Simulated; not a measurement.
The numbers below are computed, except where a source is named.
The phosphorus ion P3+, configuration [Ne] 3s2. Level of theory: Dirac Kohn-Sham, revPBE, spin-unpolarised, spherical densities, point nucleus (a radial shooting solver on a logarithmic mesh with Libxc functionals).

Spin-orbit splittings of the eigenvalues, e(l+1/2) - e(l-1/2), with zeta = 2 splitting/(2l+1) and mean radii in bohr:

[
 {"shell": "2p", "occ.": "6", "splitting (eV)": "0.9236", "zeta (eV)": "0.6157", "<r> j=l-1/2": "0.4813", "<r> j=l+1/2": "0.4835"},
 {"shell": "3p", "occ.": "0", "splitting (eV)": "0.09275", "zeta (eV)": "0.06183", "<r> j=l-1/2": "1.842", "<r> j=l+1/2": "1.847"}
]

Cost: the calculation behind this took 0.09 s (wall time) on one thread (processor not recorded).
